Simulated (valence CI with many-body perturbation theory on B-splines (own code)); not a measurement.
**Db2+: electric-dipole lines**

Computed by valence CI with perturbative core correlation (CI+MBPT): three valence electrons over a frozen Dirac-Fock core [Rn] 5f14, a basis of 7 s, 7 p, 8 d, 6 f, 4 g, 1 h functions for each j, with the one-electron correlation potential Σ1, the two-electron term Σ2, the three-electron term Σ3, Breit, model QED; selected CI, second order for the rest, scaled by the run's own slope (own B-spline code, finite nucleus).

No measured levels were compared; by estimate terms of the open shell hold to 2 to 4 % of their energy, and close levels can change places; different configurations can be misplaced against each other by 1,000 to 8,000 cm⁻¹.

Lines 201 to 250 of 575 in falling wavelength, among levels below 17.104 eV, chosen from the strongest by gf and those to the six lowest levels. Wavelengths and rates use the calculated energies, so an error of 2000 cm⁻¹ moves a line at 2002 Å by 4 % and its rate by three times that or more. Electric multipoles are in the length gauge, E1 and E2 with the static RPA response of the core. Weak lines are less certain than strong ones. Lines between different terms over intervals too small for the method are left out, as are lines whose strength nearly cancels. Where a level lies close to another of its J and parity, the split of strength between their lines is uncertain. The highest levels of a list are the least certain.

Levels are named by their leading jj configuration (3d3/2^4 stands for four electrons in 3d with j = 3/2), which in mixed levels can hold well under half, so a name can repeat and another be missing. Letters in brackets count levels of one name in rising energy.

| λ vac (Å) | Upper | Lower | A (s⁻¹) | S (a.u.) |
| --- | --- | --- | --- | --- |
| 2002 | (6d3/2^2 7d5/2) J=5/2 [c] | (6d3/2^2 7p3/2) J=3/2 [b] | 1.07e+08 | 2.54e+00 |
| 1998 | (6d3/2 7p1/2 7p3/2) J=3/2 [a] | (6d3/2 7s 7p3/2) J=5/2 [a] | 1.59e+08 | 2.51e+00 |
| 1991 | (6d3/2 6d5/2 7p3/2) J=7/2 [b] | (6d3/2 6d5/2^2) J=9/2 | 4.29e+08 | 1.34e+01 |
| 1988 | (6d5/2 7s 7p3/2) J=5/2 [b] | (6d3/2 6d5/2^2) J=7/2 [b] | 1.24e+08 | 2.88e+00 |
| 1988 | (6d5/2 7s 7d5/2) J=9/2 [a] | (6d3/2 6d5/2 7p3/2) J=9/2 [a] | 6.68e+07 | 2.59e+00 |
| 1986 | (6d5/2 7p1/2^2) J=5/2 | (6d3/2 6d5/2 7p1/2) J=5/2 [b] | 3.43e+08 | 7.95e+00 |
| 1985 | (6d5/2 7s 7d5/2) J=9/2 [b] | (6d5/2 7s 7p3/2) J=7/2 | 1.17e+08 | 4.53e+00 |
| 1985 | (6d3/2^2 7p3/2) J=7/2 | (6d3/2^2 6d5/2) J=9/2 [a] | 3.32e+08 | 1.02e+01 |
| 1980 | (6d3/2 6d5/2 7d5/2) J=9/2 [a] | (6d3/2 6d5/2 7p3/2) J=7/2 [a] | 6.14e+08 | 2.35e+01 |
| 1978 | (6d3/2 6d5/2 7p3/2) J=3/2 [d] | (6d3/2 6d5/2^2) J=5/2 [b] | 2.47e+08 | 3.78e+00 |
| 1978 | (6d3/2 6d5/2 7d3/2) J=9/2 [b] | (6d3/2 6d5/2 7p3/2) J=7/2 [b] | 9.54e+07 | 3.64e+00 |
| 1973 | (6d3/2 7s 7d3/2) J=3/2 [c] | (6d3/2^2 7p3/2) J=1/2 | 1.59e+08 | 2.41e+00 |
| 1973 | (6d3/2 6d5/2 7p3/2) J=9/2 [b] | (6d3/2 6d5/2^2) J=11/2 | 6.12e+08 | 2.32e+01 |
| 1968 | (6d3/2 6d5/2 8s) J=7/2 [b] | (6d3/2 7s 7p3/2) J=5/2 [b] | 2.23e+08 | 6.72e+00 |
| 1966 | (6d3/2 6d5/2 7d5/2) J=13/2 | (6d3/2 6d5/2 7p3/2) J=11/2 | 1.04e+09 | 5.44e+01 |
| 1966 | (6d3/2 6d5/2 7p3/2) J=3/2 [e] | (6d3/2 6d5/2^2) J=5/2 [c] | 4.82e+08 | 7.23e+00 |
| 1966 | (6d5/2 7s 7p1/2) J=5/2 | (6d3/2^2 7s) J=3/2 [b] | 2.44e+07 | 5.48e-01 |
| 1964 | (6d3/2^2 7d5/2) J=9/2 | (6d3/2 7s 7p3/2) J=7/2 | 4.92e+08 | 1.84e+01 |
| 1962 | (6d5/2^2 7p1/2) J=3/2 | (6d5/2^2 7s) J=5/2 | 4.20e+08 | 6.27e+00 |
| 1960 | (6d3/2 6d5/2 7d5/2) J=7/2 [c] | (6d3/2 6d5/2 7p3/2) J=5/2 [a] | 1.15e+08 | 3.41e+00 |
| 1954 | (6d3/2 7p1/2 7p3/2) J=1/2 [a] | (6d3/2^2 7p3/2) J=1/2 | 5.29e+08 | 3.90e+00 |
| 1950 | (6d3/2^2 7p3/2) J=5/2 | (6d3/2 6d5/2 7s) J=7/2 [b] | 2.48e+08 | 5.46e+00 |
| 1948 | (6d5/2 7s 8s) J=7/2 [a] | (6d3/2 7s 7p3/2) J=7/2 | 1.97e+08 | 5.75e+00 |
| 1944 | (6d5/2^2 7p3/2) J=11/2 | (6d5/2^3) J=9/2 | 6.18e+07 | 2.69e+00 |
| 1939 | (6d3/2 6d5/2 7p1/2) J=5/2 [c] | (6d3/2 6d5/2 7s) J=5/2 [a] | 1.64e+08 | 3.53e+00 |
| 1939 | (6d3/2 7s 7d5/2) J=7/2 | (6d3/2^2 7p3/2) J=5/2 | 1.19e+08 | 3.44e+00 |
| 1937 | (6d3/2 6d5/2 7p3/2) J=9/2 [a] | (6d3/2^2 6d5/2) J=9/2 [b] | 8.11e+07 | 2.91e+00 |
| 1937 | (6d5/2^2 7p1/2) J=1/2 | (6d5/2^2 7s) J=1/2 [a] | 3.33e+08 | 2.39e+00 |
| 1933 | (6d3/2^2 7d5/2) J=3/2 | (6d3/2^2 7p3/2) J=1/2 | 2.34e+08 | 3.34e+00 |
| 1931 | (6d3/2^2 7p1/2) J=3/2 | (6d3/2^2 7s) J=5/2 | 5.59e+08 | 7.94e+00 |
| 1928 | (6d3/2^2 7p1/2) J=3/2 | (6d3/2^2 7s) J=3/2 [b] | 1.37e+08 | 1.94e+00 |
| 1925 | (6d3/2^2 7d5/2) J=5/2 [a] | (6d3/2^2 7p3/2) J=3/2 [a] | 3.09e+08 | 6.52e+00 |
| 1924 | (6d3/2 7s 7d5/2) J=9/2 | (6d3/2^2 7p3/2) J=7/2 | 1.55e+08 | 5.45e+00 |
| 1923 | (6d5/2^2 7p1/2) J=9/2 | (6d3/2^2 6d5/2) J=9/2 [a] | 1.46e+08 | 5.11e+00 |
| 1923 | (6d5/2 7s 7d5/2) J=9/2 [a] | (6d3/2 6d5/2 7p3/2) J=7/2 [a] | 7.75e+07 | 2.72e+00 |
| 1922 | (6d3/2 6d5/2 7p3/2) J=5/2 [d] | (6d3/2 6d5/2^2) J=7/2 [c] | 3.30e+08 | 6.93e+00 |
| 1916 | (6d3/2^2 7d5/2) J=5/2 [d] | (6d3/2^2 7p3/2) J=3/2 [b] | 1.50e+08 | 3.12e+00 |
| 1913 | (6d5/2^2 8s) J=9/2 | (6d3/2 6d5/2 7p3/2) J=7/2 [b] | 8.28e+07 | 2.86e+00 |
| 1911 | (7s 7p1/2^2) J=1/2 | (6d3/2 7s 7p1/2) J=3/2 [b] | 3.31e+08 | 2.28e+00 |
| 1907 | (6d3/2 6d5/2 7d3/2) J=7/2 [a] | (6d3/2 7s 7p3/2) J=5/2 [b] | 2.12e+08 | 5.82e+00 |
| 1899 | (6d5/2 7s 7p1/2) J=7/2 | (6d3/2^2 7s) J=5/2 | 1.28e+08 | 3.47e+00 |
| 1898 | (6d3/2^2 7d5/2) J=3/2 | (6d3/2^2 7p3/2) J=3/2 [a] | 3.01e+08 | 4.07e+00 |
| 1896 | (6d3/2 7s 7p3/2) J=1/2 | (6d3/2 6d5/2 7s) J=3/2 | 5.68e+08 | 3.82e+00 |
| 1892 | (6d3/2 6d5/2 7d3/2) J=5/2 [c] | (6d3/2 6d5/2 7p3/2) J=7/2 [b] | 1.19e+08 | 2.39e+00 |
| 1884 | (6d3/2^2 7d5/2) J=5/2 [d] | (6d3/2 6d5/2 7p3/2) J=3/2 [a] | 1.55e+08 | 3.08e+00 |
| 1883 | (6d3/2 7s 7d5/2) J=5/2 [b] | (7s^2 7p3/2) J=3/2 | 1.92e+08 | 3.79e+00 |
| 1882 | (6d3/2 6d5/2 7d5/2) J=7/2 [b] | (6d5/2 7s 7p3/2) J=5/2 [a] | 2.09e+08 | 5.51e+00 |
| 1880 | (6d5/2 7s 7p1/2) J=3/2 | (6d3/2^2 7s) J=5/2 | 3.27e+07 | 4.29e-01 |
| 1876 | (6d3/2 6d5/2 7d5/2) J=7/2 [a] | (6d5/2 7s 7p3/2) J=9/2 | 1.36e+08 | 3.55e+00 |
| 1872 | (6d5/2 7s 8s) J=5/2 [b] | (7s^2 7p3/2) J=3/2 | 1.67e+08 | 3.25e+00 |

The calculation behind this took 2.4 min (wall time) on one thread of Intel Xeon at 2.3 GHz. The host was shared with other jobs, which can slow a run.
